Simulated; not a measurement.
Species: Og0.9+. Configuration: [Rn] 5f14 6d(up 5, down 4.1) 7s2 7p6 (fractional occupations, a model configuration).

Calculated with a radial shooting solver on a logarithmic mesh with Libxc functionals: scalar-relativistic Kohn-Sham, r2SCAN, spin-polarised, spherical densities, finite nucleus; meta-GGA in the generalised Kohn-Sham scheme; Fermi nuclear charge, rms radius 6.14 fm (estimated from 0.836 A^(1/3) + 0.57 fm).

Energy parts (eV):
| part | energy |
|---|---|
| total | -1473850.99 |
| kinetic | 2057021.85 |
| electron-nucleus | -4021275.42 |
| Hartree | 510925.80 |
| exchange-correlation | -20523.23 |

Orbitals (lengths in bohr, moments of r in powers of bohr; r(max) is where P^2 peaks):
| orbital | occ. | eigenvalue (eV) | <r> | r(max) | <1/r> |
|---|---|---|---|---|---|
| 1s down | 1 | -222921.8 | 0.008800 | 0.004485 | 217.3 |
| 1s up | 1 | -222921.8 | 0.008800 | 0.004485 | 217.3 |
| 2s up | 1 | -46736.36 | 0.03706 | 0.03067 | 51.23 |
| 2s down | 1 | -46736.28 | 0.03706 | 0.03067 | 51.23 |
| 2p up | 3 | -33614.39 | 0.03876 | 0.02959 | 33.79 |
| 2p down | 3 | -33614.30 | 0.03876 | 0.02959 | 33.79 |
| 3s up | 1 | -12735.01 | 0.09756 | 0.08994 | 17.91 |
| 3s down | 1 | -12734.98 | 0.09756 | 0.08994 | 17.91 |
| 3p up | 3 | -9255.391 | 0.1092 | 0.1005 | 13.27 |
| 3p down | 3 | -9255.367 | 0.1092 | 0.1005 | 13.27 |
| 3d up | 5 | -7376.312 | 0.1015 | 0.08396 | 11.78 |
| 3d down | 5 | -7376.253 | 0.1015 | 0.08396 | 11.78 |
| 4s up | 1 | -3771.356 | 0.2081 | 0.2001 | 7.764 |
| 4s down | 1 | -3771.288 | 0.2081 | 0.2001 | 7.764 |
| 4p up | 3 | -2647.151 | 0.2382 | 0.2288 | 6.079 |
| 4p down | 3 | -2647.112 | 0.2382 | 0.2288 | 6.079 |
| 4d up | 5 | -1931.514 | 0.2467 | 0.2322 | 5.395 |
| 4d down | 5 | -1931.456 | 0.2467 | 0.2322 | 5.395 |
| 4f up | 7 | -1298.741 | 0.2330 | 0.1951 | 5.007 |
| 4f down | 7 | -1298.676 | 0.2330 | 0.1951 | 5.007 |
| 5s up | 1 | -1054.220 | 0.4081 | 0.3971 | 3.679 |
| 5s down | 1 | -1054.037 | 0.4081 | 0.3971 | 3.679 |
| 5p up | 3 | -677.4330 | 0.4784 | 0.4620 | 2.932 |
| 5p down | 3 | -677.2852 | 0.4784 | 0.4620 | 2.932 |
| 5d up | 5 | -410.3934 | 0.5351 | 0.5060 | 2.518 |
| 5d down | 5 | -410.2663 | 0.5351 | 0.5060 | 2.518 |
| 6s up | 1 | -236.8904 | 0.8047 | 0.7688 | 1.739 |
| 6s down | 1 | -236.5047 | 0.8037 | 0.7684 | 1.742 |
| 5f up | 7 | -169.6196 | 0.6108 | 0.5448 | 2.114 |
| 5f down | 7 | -169.4407 | 0.6105 | 0.5448 | 2.115 |
| 6p up | 3 | -126.4457 | 0.9993 | 0.9350 | 1.332 |
| 6p down | 3 | -125.6604 | 0.9981 | 0.9340 | 1.334 |
| 6d up | 5 | -48.4138 | 1.282 | 1.140 | 1.014 |
| 6d down | 4.1 | -47.5455 | 1.285 | 1.140 | 1.013 |
| 7s up | 1 | -38.4356 | 1.759 | 1.602 | 0.7458 |
| 7s down | 1 | -37.9114 | 1.769 | 1.607 | 0.7401 |
| 7p up | 3 | -15.2896 | 2.483 | 2.174 | 0.5096 |
| 7p down | 3 | -15.1951 | 2.494 | 2.182 | 0.5064 |

The highest occupied level is 7p down at -15.195 eV. Summed over all electrons, <r^2> = 87.24 bohr^2, which gives a Langevin (diamagnetic) susceptibility term of -69.1 x 10^-6 cm^3/mol.

Run time: the calculation behind this took 0.32 s on one thread (processor not recorded).
